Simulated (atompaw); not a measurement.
Logarithmic derivatives: potassium, PAW (atompaw)

* Element: potassium (K)
* Generator: atompaw 4.2.0.5
* Type: PAW
* Functional: PBEsol
* Relativity: scalar-relativistic
* Frozen core: [Ar]
* Valence charge: 1
* Reference configuration: 4s1 4p0
* Partial waves: 4s (bound): rc 3.00 bohr; 4s channel at 0.15 Ry: rc 3.00 bohr; 4p (bound, empty): rc 3.00 bohr; 4p channel at 0.75 Ry: rc 3.00 bohr; 3d channel at 0.2 Ry: rc 3.00 bohr
* Local potential: troulliermartins scheme with l = 3 at 1 Ry, radius 2.85 bohr
* Core correction: smooth core density matched at 1.70 bohr
* Augmentation charge: besselshape compensation charge, radius 2.35 bohr; PAW radius 3.00 bohr; waves and projectors: custom polynom2 7 10 vanderbiltortho

The phase is arctan(r·u′/u) with u = r·R(r), unwrapped; energies in Ry, scanned from -2 to 5 Ry. A pole is an energy at which the radial function vanishes at the test radius. The pseudo phase is shifted by a multiple of π to meet the all-electron one at the reference energy, and phase errors are pseudo minus all-electron; the curves can meet again beyond the range given. Levels narrower than the energy grid can be missing from the lists of poles.

For each channel, where are the poles, and over which energies does the pseudopotential scatter like the atom?

```csv
channel,radius (bohr),reference energy (Ry),"poles, all-electron","poles, pseudo",unbroken range about the reference energy with phases within 0.05 rad,phase error 1 Ry above the reference energy (rad)
s,3.01,-0.17,2.29,"-1.02, 2.33",-1.0 to 3.8,+0.002
p,3.01,-0.06,"-1.28, 3.04","-0.89, 3.43",-0.8 to 3.8,+0.002
d,3.01,0.20,"0.63, 4.12","0.90, 1.50",0.1 to 0.4,-2.505
```

Note: ghost states, extra bound levels that the all-electron valence spectrum of the same l lacks: s at -13.7 eV, p at -12.8 eV. A true bound ghost makes a file unfit for plane-wave use.

Phases in the s channel:

```json
{"E (Ry)": "-2.00", "all-electron": "1.343", "pseudo": "4.458"}
{"E (Ry)": "-1.52", "all-electron": "1.289", "pseudo": "4.414"}
{"E (Ry)": "-1.04", "all-electron": "1.213", "pseudo": "4.269"}
{"E (Ry)": "-0.56", "all-electron": "1.071", "pseudo": "1.072"}
{"E (Ry)": "-0.08", "all-electron": "0.683", "pseudo": "0.683"}
{"E (Ry)": "0.40", "all-electron": "-0.479", "pseudo": "-0.479"}
{"E (Ry)": "0.88", "all-electron": "-1.189", "pseudo": "-1.187"}
{"E (Ry)": "1.36", "all-electron": "-1.407", "pseudo": "-1.404"}
{"E (Ry)": "1.84", "all-electron": "-1.509", "pseudo": "-1.505"}
{"E (Ry)": "2.32", "all-electron": "-1.574", "pseudo": "-1.569"}
{"E (Ry)": "2.80", "all-electron": "-1.625", "pseudo": "-1.622"}
{"E (Ry)": "3.28", "all-electron": "-1.675", "pseudo": "-1.679"}
{"E (Ry)": "3.76", "all-electron": "-1.734", "pseudo": "-1.769"}
{"E (Ry)": "4.24", "all-electron": "-1.824", "pseudo": "-2.062"}
{"E (Ry)": "4.72", "all-electron": "-2.012", "pseudo": "-4.119"}
```

Cost: the atompaw run behind this took 4.7 s on one thread (processor not recorded).
